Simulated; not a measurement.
Reactions of `O[CH2][SnH2][Cl]`.

Calculated with an electronic-structure code (gas phase, PBE0-D4/def2-TZVP geometries, no zero-point term in ΔE). CBS: MP2 limit from def2 TZ/QZ plus the TZ coupled-cluster correction, frozen cores. This one scheme is used for every species. Functionals use def2-TZVPP. def2 core potentials past Kr. For Br, Sn outer-core shells are correlated without core-valence functions, which leaves a few kJ/mol of doubt a bond. Scalar relativity is left out up to krypton. Each species was taken in one conformer, which may not be the lowest.

```tsv
reaction	ωB97M-V (kJ/mol)
`O[CH2][SnH2][Cl]` + `O[SiH2]O` → `OCO[SiH2]O` + `[Cl][SnH3]`	10
`O[CH2][SnH2][Cl]` + `C=COCO` → `C=[CH][SnH2][Cl]` + `OCOCO`	-30
`O[CH2][SnH2][Cl]` + silanol → `OCO[SiH3]` + `[Cl][SnH3]`	20
`O[CH2][SnH2][Cl]` + HBr → `[Cl][SnH2][Br]` + CH₃OH	-131
`O[CH2][SnH2][Cl]` + HCl → `[Cl][SnH2][Cl]` + CH₃OH	-118
```

Give the CCSD(T)/CBS values in the same order. (Estimate.)

Computed: 22, -33, 30, -132, -117 kJ/mol.

Largest T1 diagnostic: 0.012, for `C=COCO`.

Wall times of runs on species here (2 to 11 atoms): PBE0-D4/def2-TZVPP single point (14 runs), 0.2 to 6 s each; CCSD(T)/def2-TZVPP single point (14 runs), 0.25 s to 3.4 min each. They ran on 2 to 4 threads of various AMD EPYC, Arm Neoverse and Intel Xeon processors (where recorded). Some hosts were shared, and the program was a development build.
